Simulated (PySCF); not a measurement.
Choosing a molecule for a target property.

Species are written as SMILES; each is one conformer at its optimised geometry, gas phase, non-relativistic unless stated; the electronic structure was computed with PySCF and density fitting.

Dipoles, sizes and rotational constants follow the conformer. The torsions of the flexible species, by atom-mapped SMILES:
- `[CH3:1]/[CH:2]=[C:3](\[CH2:4][F:5])[Si:6]([F:7])([F:8])[F:9]`: C2–C3–C4–F5 179°, C2–C3–Si6–F7 0°
- `[CH3:1]/[CH:2]=[C:3](/[SiH2:4][F:5])[C:6]([F:7])([F:8])[F:9]`: C2–C3–Si4–F5 0°, C2–C3–C6–F7 -61°
- `[CH:1]#[C:2][CH2:3][PH:4][CH2:5][CH2:6][C:7]#[N:8]`: C2–C3–P4–C5 -74°, C3–P4–C5–C6 58°, P4–C5–C6–C7 63°
- `[CH3:1][PH:2][c:3]1[cH:4][cH:5][n:6][cH:7][cH:8]1`: C1–P2–C3–C4 123°
- `[F:1][CH2:2][Si:3]1([C:4]([F:5])([F:6])[F:7])[CH2:8][CH2:9]1`: F1–C2–Si3–C4 180°, C2–Si3–C4–F5 60°

Task: Wanted: electronic spatial extent ⟨r²⟩ about the centre of nuclear charge between 1200 bohr² and 1466 bohr² (wB97X-D/def2-SVPD) and static isotropic polarisability below 98 au (wB97X-D/def2-SVPD), at GFN2-xTB geometries. Which candidate meets both?
A. `C(CPCC#C)C#N`
B. `CPc1ccncc1`
C. `C/C=C(/[SiH2]F)C(F)(F)F`
D. `C/C=C(\CF)[Si](F)(F)F`

Result: C. Computed values:
```csv
species,electronic spatial extent ⟨r²⟩ about the centre of nuclear charge,static isotropic polarisability
C(CPCC#C)C#N,1183 bohr²,94.8 au
CPc1ccncc1,1224 bohr²,100.3 au
C/C=C(/[SiH2]F)C(F)(F)F,1460 bohr²,75.2 au
C/C=C(\CF)[Si](F)(F)F,1472 bohr²,70.2 au
```

Task: Wanted: dipole moment above 3 D (wB97X-D/def2-SVPD) and HOMO energy below -9.2 eV (wB97X-D/def2-SVPD), at GFN2-xTB geometries. Which candidate meets both?
A. `FC[Si]1(C(F)(F)F)CC1`
B. `C/C=C(\CF)[Si](F)(F)F`
C. `N#CCCPCC#C`
D. `CPc1ccncc1`

Result: B. Computed values:
```csv
species,dipole moment,HOMO energy
FC[Si]1(C(F)(F)F)CC1,1.13 D,-9.31 eV
CPc1ccncc1,2.35 D,-8.80 eV
N#CCCPCC#C,4.13 D,-9.00 eV
C/C=C(\CF)[Si](F)(F)F,5.14 D,-10.12 eV
```

Cost: 5 timed runs behind this (TDDFT wB97X-D/def2-SVPD; inputs of 15 to 16 atoms) took 48 s to 2 min of wall time each (median 1.9 min), on one thread of Arm Neoverse V2 (where recorded). Some hosts were shared with other jobs, which can slow a run.
